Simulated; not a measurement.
PBE against B3LYP (VWN5) for C2H5NSi (SMILES N[SiH]1C=C1), multiplicity 1. Each level is taken at its own relaxed geometries (where no basis is named, def2-TZVP; correlated levels with the program's default frozen cores; DFT functionals carry a dispersion term only where D3 is named).

The structure compared is the lowest at B3LYP (VWN5) among those that both levels reach and that pass the checks made (modes over 15 cm⁻¹, clear bonding, no singlet with degenerate open orbitals and, where defined, T1 under 0.022 for singlets or 0.03 for open shells and <S²> within 0.1 of the pure value). Its geometry at B3LYP (VWN5):

```xyz
9

N      1.3750    -0.6090    -0.8247
Si    -0.0809    -0.5635     0.0633
C     -1.2948     0.7601    -0.0179
C     -0.5921     0.7885     1.1324
H      1.8707     0.2049    -1.1477
H      1.8229    -1.4737    -1.0778
H     -0.4400    -1.9719     0.3175
H     -2.0668     1.4026    -0.4279
H     -0.5941     1.4621     1.9828
```
Charge 0, spin multiplicity 1.

| quantity | PBE | B3LYP (VWN5) | MP2 | PBE − B3LYP (VWN5) |
|---|---|---|---|---|
| mean C–C bond (Å) | 1.356 | 1.348 | 1.362 | +0.008 |
| mean C–H bond (Å) | 1.094 | 1.085 | 1.085 | +0.009 |
| mean C–Si bond (Å) | 1.809 | 1.798 | 1.799 | +0.011 |
| mean N–H bond (Å) | 1.014 | 1.006 | 1.007 | +0.008 |
| mean N–Si bond (Å) | 1.718 | 1.706 | 1.703 | +0.012 |
| mean Si–H bond (Å) | 1.489 | 1.475 | 1.473 | +0.013 |
| highest mode (cm⁻¹) | 3607 | 3684 | 3721 | -78 |
| harmonic zero-point energy (kcal/mol) | 39.45 | 40.53 | 40.84 | -1.08 |

The ab initio and DFT runs are restricted. MP2 started from a stationary point reached with B3LYP (VWN5)/def2-TZVP. Only some starts were tried; other isomers or loose complexes may lie lower. Modes are matched by rank, not by symmetry. 

B3LYP (VWN5) is itself an approximate functional, so these are differences between two approximations. Differences are taken before rounding.
Bonds are judged by distance (1.2 times the sum of covalent radii, 1.32 for bridging hydrogen, 1.5 where pieces are held stiffly; atoms across a flat four-ring of two O, N, S or halogen bridges, and doubly bridged s-block atoms, are not joined).
